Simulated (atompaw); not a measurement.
PBE PAW (atompaw) dataset for Mn (Z = 25), scalar-relativistic all-electron reference.

The input file (atompaw 4.2.0.5):

```
Mn 25
GGA-PBE scalarrelativistic loggrid 1500 logderivrange -8 5 326
4 4 3 0 0 0
4 0 1.75
4 1 0.25
3 2 5
0 0 0
c
c
v
v
c
v
v
v
2
1.70 1.40 1.35 1.30
n
n
y
1.95
n
modrrkj vanderbiltortho gaussian
bessel
1.45
1.70
0.95
1.70
1.70
1.70
PWSCFOUT
UPFDX 0.0125d0 UPFXMIN -7.d0 UPFZMESH 25.d0
END
```

Command:

```bash
atompaw < Mn.input > Mn.log
```

Resulting log (summary file):

```
Completed calculations for Mn (AE)

 Exchange-correlation type: GGA, Perdew-Burke-Ernzerhof

 Radial integration grid is logarithmic
 r0 =   3.3078265E-04 h =   8.2695663E-03   n =      1500 rmax =   8.0000000E+01

 Scalar relativistic calculation

 AEatom converged in  44 iterations
   nz     =  25.00
   delta  =       2.867470467732E-16

 All Electron Orbital energies:
  n  l      occupancy      energy
  1  0      2.0000000E+00 -4.7259520E+02
  2  0      2.0000000E+00 -5.4709557E+01
  3  0      2.0000000E+00 -6.3438443E+00
  4  0      1.7500000E+00 -3.9530827E-01
  2  1      6.0000000E+00 -4.6348482E+01
  3  1      6.0000000E+00 -4.0444441E+00
  4  1      2.5000000E-01 -1.1629406E-01
  3  2      5.0000000E+00 -5.2839210E-01

 Total energy
   Total                    :    -2316.52239854739537

 ---
 Completed calculations for Mn (SC)

 Exchange-correlation type: GGA, Perdew-Burke-Ernzerhof

 Radial integration grid is logarithmic
 r0 =   3.3078265E-04 h =   8.2695663E-03   n =      1500 rmax =   8.0000000E+01

 Scalar relativistic calculation

 SCatom converged in   3 iterations
   nz     =  25.00
   delta  =       6.491626373037E-17

 Valence Electron Orbital energies:
  n  l      occupancy      energy
   3  0      2.0000000E+00 -6.3438443E+00
   4  0      1.7500000E+00 -3.9530827E-01
   3  1      6.0000000E+00 -4.0444441E+00
   4  1      2.5000000E-01 -1.1629406E-01
   3  2      5.0000000E+00 -5.2839210E-01

 Total energy
   Total                    :    -2316.52239854530580
   Valence                  :     -285.76489806713244

 PAW parameters:
       lmax =            2
         rc =    1.7099925937133740
        irc =         1035
   rc_shape =    1.4021082283324733
    rc_vloc =    1.3564768432245748
    rc_core =    1.3015197973007313
   Vloc: truncated form - Vps(r)=A.sin(qr)/r for r<rc
   Projector type: modified RKKJ projectors + Vanderbilt ortho.
   Gaussian compensation charge shape with gausstol =   1.0000E-04

 Number of basis functions     6
 No.   n  nodes  l      Energy         Cp coeff         Occ
  1    3    2    0   -0.6343844E+01 -0.7473850E-01  0.2000000E+01
  2    4    3    0   -0.3953083E+00 -0.2114517E+02  0.1750000E+01
  3    3    1    1   -0.4044444E+01 -0.2768058E+00  0.6000000E+01
  4    4    2    1   -0.1162941E+00 -0.5855010E+02  0.2500000E+00
  5    3    0    2   -0.5283921E+00  0.2910599E+01  0.5000000E+01
  6  999    1    2    0.1950000E+01  0.2624507E+01  0.0000000E+00

 Eigenvalues of overlap operator (in the basis of projectors):
    1        6.24252325E-01
    2        9.63522247E-01
    3        4.36454044E+00
    4        3.84882208E+01
    5        5.03146514E+01
    6        5.73303272E+03

 Orbital leakage outside PAW augmentation regions
   orb  is_core?  %out_of_sphere
   1 0    T           0.00
   2 0    T           0.00
   3 0    F           1.56
   4 0    F          91.13
   2 1    T           0.00
   3 1    F           3.33
   4 1    F          97.30
   3 2    F          19.23

 Summary of PAW energies
   Total valence energy     :   -285.76495777622688
   Smooth energy            :    172.33789811499639
   One center               :   -458.10285589122327
   Smooth kinetic           :     63.71919979406564
   Vloc energy              :     48.71069227731051
   Smooth exch-corr         :    -17.09790533334769
   One-center xc            :    -86.71823660481938
```

The run took about 5.3 s on one core of a shared server CPU.
